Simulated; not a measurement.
`[GeH3][SiH]1CS1` + `BC` → `C[BH][GeH3]` + `C1[SiH2]S1`  (formal exchange of groups at a Ge–Si bond)

Isolated molecules relaxed with PBE0-D4/def2-TZVP; ΔE leaves out vibrations. CCSD(T)/CBS is the MP2 limit (def2-TZVPP, def2-QZVPP) plus CCSD(T) − MP2 in def2-TZVPP, frozen cores. This one scheme is used for every species. Functionals use def2-TZVPP. B3LYP here is the variant with VWN-RPA as its local correlation; programs differ in this. For Ge outer-core shells are correlated without core-valence functions, which leaves a few kJ/mol of doubt a bond. Scalar relativity is left out up to krypton.

Q: Is it downhill or uphill in electronic energy at CCSD(T)/CBS, and by how much? (An estimate is asked.)

A: the program gave: Uphill: ΔE = +0.30 eV.

Q: What do these levels give: PBE-D4, PBE0-D4, ωB97M-V, B2PLYP, r2SCAN, B3LYP, HF/def2-TZVPP, MP2/def2-TZVPP, SCS-MP2/def2-TZVPP, CCSD/def2-TZVPP, MP2/def2-QZVPP, HF/CBS(def2)? (An estimate is asked.)

A: Computed: PBE-D4 0.32, PBE0-D4 0.33, ωB97M-V 0.30, B2PLYP 0.30, r2SCAN 0.30, B3LYP 0.29, HF/def2-TZVPP 0.29, MP2/def2-TZVPP 0.33, SCS-MP2/def2-TZVPP 0.31, CCSD/def2-TZVPP 0.28, MP2/def2-QZVPP 0.33, HF/CBS(def2) 0.29 eV.

Largest T1 diagnostic among the species: 0.013.

The D4 term adds +0.04 eV with B3LYP and +0.02 eV with PBE0; it sums over pairs of atoms, weighted by their polarisabilities, and B3LYP, whose exchange is more repulsive, gets the larger term.

Wall-clock times of runs on species here (7 to 10 atoms): PBE0-D4/def2-TZVPP single point (4 runs), 1.3 to 4.5 s each on 2 to 4 threads; PBE0-D4/def2-TZVP vibrational analysis (3 runs), 38 s to 2.3 min each on 2 threads. They ran on AMD EPYC 7R43 or Arm Neoverse V1 (where recorded). Some hosts were shared with other jobs. The program was a development build.
